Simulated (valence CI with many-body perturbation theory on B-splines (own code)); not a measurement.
Energy levels of Rn⁶³⁺

Method: configuration interaction combined with many-body perturbation theory (CI+MBPT): five valence electrons over a frozen Dirac-Fock core [Ar], a basis of 7 s, 7 p, 8 d, 6 f, 4 g, 1 h functions for each j, with the one-electron correlation potential Σ1 (screened to all orders), the two-electron term Σ2, the three-electron term Σ3, Breit, model QED; selected single and double excitations, second order for the rest, scaled by the run's own slope (own B-spline code, finite nucleus).

The last digits are not significant, and no measured levels were compared; by estimate large intervals hold to a few tenths of a per cent, small ones and those within an open d or f shell to about a per cent. Excitations out of the core, of the other parity, are not computed and may begin above about 306 eV (a cautious bound); beyond it only levels of the ground parity were kept, without lifetimes. Only levels of the ground parity were solved; by the run's estimate the other parity begins above the list, which can be wrong where configurations are misplaced.

Levels 1 to 37 of 37, with energies above the lowest level, (3d3/2^4 3d5/2) J=5/2. "Leading %" is the weight of the configuration and term that name the level; weights of strongly mixed levels are sums over their largest components and can fall short. In the jj column 3d3/2^4 stands for four electrons in 3d with j = 3/2. Lifetimes count E1, E2, E3, M1 and M2 decay at the calculated energies, and are blank where another channel may lead or the interval is too uncertain; long ones can be off by a factor of two.

| No. | Configuration | Term | J | E (eV) | Leading % | Lifetime | Second component | Leading jj |
| --- | --- | --- | --- | --- | --- | --- | --- | --- |
| 1 | 3d5 | 2D | 5/2 | 0.00 | 28 |  | 23 % 3d5 4P | 3d3/2^4 3d5/2 (99 %) |
| 2 | 3d5 | 6S | 5/2 | 129.89 | 30 | 29.3 ns | 23 % 3d5 4P | 3d3/2^3 3d5/2^2 (98 %) |
| 3 | 3d5 | 4G | 7/2 | 143.05 | 30 | 67.9 ns | 27 % 3d5 2F | 3d3/2^3 3d5/2^2 (100 %) |
| 4 | 3d5 | 2H | 11/2 | 143.79 | 47 |  | 29 % 3d5 4G | 3d3/2^3 3d5/2^2 (100 %) |
| 5 | 3d5 | 4D | 3/2 | 146.03 | 37 | 31.3 ns | 26 % 3d5 4P | 3d3/2^3 3d5/2^2 (100 %) |
| 6 | 3d5 | 2G | 9/2 | 151.52 | 36 | 123 μs | 23 % 3d5 4F | 3d3/2^3 3d5/2^2 (99 %) |
| 7 | 3d5 | 2D | 5/2 | 156.85 | 40 | 3.00 μs | 22 % 3d5 2F | 3d3/2^3 3d5/2^2 (98 %) |
| 8 | 3d5 | 2F | 7/2 | 161.78 | 39 | 1.03 μs | 36 % 3d5 2G | 3d3/2^3 3d5/2^2 (99 %) |
| 9 | 3d5 | 2S | 1/2 | 163.18 | 36 | 16.9 μs | 34 % 3d5 4P | 3d3/2^3 3d5/2^2 (97 %) |
| 10 | 3d5 | 2D | 3/2 | 185.34 | 66 | 549 ns | 16 % 3d5 4F | 3d3/2^3 3d5/2^2 (97 %) |
| 11 | 3d5 | 6S | 5/2 | 271.51 | 39 | 15.5 ns | 26 % 3d5 4G | 3d3/2^2 3d5/2^3 (98 %) |
| 12 | 3d5 | 4G | 11/2 | 281.87 | 51 | 40.2 ns | 48 % 3d5 2I | 3d3/2^2 3d5/2^3 (100 %) |
| 13 | 3d5 | 4D | 7/2 | 282.28 | 52 | 26.9 ns | 43 % 3d5 4G | 3d3/2^2 3d5/2^3 (100 %) |
| 14 | 3d5 | 4G | 9/2 | 284.59 | 65 | 40.2 ns | 34 % 3d5 2G | 3d3/2^2 3d5/2^3 (99 %) |
| 15 | 3d5 | 2I | 13/2 | 287.31 | 100 | 213 ns |  | 3d3/2^2 3d5/2^3 (100 %) |
| 16 | 3d5 | 4D | 1/2 | 292.06 | 79 | 21.4 ns | 19 % 3d5 2S | 3d3/2^2 3d5/2^3 (99 %) |
| 17 | 3d5 | 4P | 3/2 | 293.29 | 54 | 16.8 ns | 36 % 3d5 4F | 3d3/2^2 3d5/2^3 (99 %) |
| 18 | 3d5 | 2F | 5/2 | 294.02 | 42 | 29.5 ns | 34 % 3d5 4D | 3d3/2^2 3d5/2^3 (99 %) |
| 19 | 3d5 | 2H | 9/2 | 300.07 | 54 | 27.1 ns | 46 % 3d5 4F | 3d3/2^2 3d5/2^3 (100 %) |
| 20 | 3d5 | 2G | 7/2 | 302.93 | 61 | 83.2 ns | 36 % 3d5 2F | 3d3/2^2 3d5/2^3 (100 %) |
| 21 | 3d5 | 2D | 3/2 | 305.88 | 82 | 64.4 ns | 17 % 3d5 4D | 3d3/2^2 3d5/2^3 (97 %) |
| 22 | 3d5 | 4F | 5/2 | 306.46 | 66 |  | 26 % 3d5 2D | 3d3/2^2 3d5/2^3 (100 %) |
| 23 | 3d5 | 2G | 7/2 | 313.96 | 49 |  | 31 % 3d5 2F | 3d3/2^2 3d5/2^3 (99 %) |
| 24 | 3d5 | 4P | 1/2 | 314.43 | 50 |  | 44 % 3d5 2P | 3d3/2^2 3d5/2^3 (95 %) |
| 25 | 3d5 | 2G | 9/2 | 324.80 | 81 |  | 10 % 3d5 4F | 3d3/2^2 3d5/2^3 (99 %) |
| 26 | 3d5 | 2P | 3/2 | 343.90 | 74 |  | 23 % 3d5 2D | 3d3/2^2 3d5/2^3 (99 %) |
| 27 | 3d5 | 2D | 5/2 | 349.52 | 82 |  | 9 % 3d5 2F | 3d3/2^2 3d5/2^3 (98 %) |
| 28 | 3d5 | 4P | 5/2 | 426.23 | 33 |  | 25 % 3d5 2F | 3d3/2 3d5/2^4 (99 %) |
| 29 | 3d5 | 2F | 7/2 | 437.44 | 28 |  | 25 % 3d5 4F | 3d3/2 3d5/2^4 (100 %) |
| 30 | 3d5 | 2H | 11/2 | 438.35 | 53 |  | 27 % 3d5 2I | 3d3/2 3d5/2^4 (100 %) |
| 31 | 3d5 | 4D | 3/2 | 441.41 | 32 |  | 27 % 3d5 2D | 3d3/2 3d5/2^4 (100 %) |
| 32 | 3d5 | 2G | 9/2 | 447.32 | 48 |  | 20 % 3d5 4F | 3d3/2 3d5/2^4 (99 %) |
| 33 | 3d5 | 2D | 5/2 | 453.27 | 56 |  | 23 % 3d5 2F | 3d3/2 3d5/2^4 (98 %) |
| 34 | 3d5 | 2G | 7/2 | 457.56 | 47 |  | 37 % 3d5 2F | 3d3/2 3d5/2^4 (99 %) |
| 35 | 3d5 | 2P | 1/2 | 465.34 | 40 |  | 39 % 3d5 2S | 3d3/2 3d5/2^4 (97 %) |
| 36 | 3d5 | 2D | 3/2 | 485.94 | 73 |  | 15 % 3d5 2P | 3d3/2 3d5/2^4 (98 %) |
| 37 | 3d5 | 2D | 5/2 | 590.84 | 34 |  | 24 % 3d5 2F | 3d5/2^5 (99 %) |

The ionisation energy to 3d4 3P_0 of the next ion comes out as 6964.3 eV (NIST: 6964 ± 19 eV (theoretical)). All 37 levels together are meant to be complete up to 306.19 eV.

Cost: the calculation behind this took 44 s (wall time) on one thread of Intel Xeon at 2.3 GHz. The host was shared with other jobs.
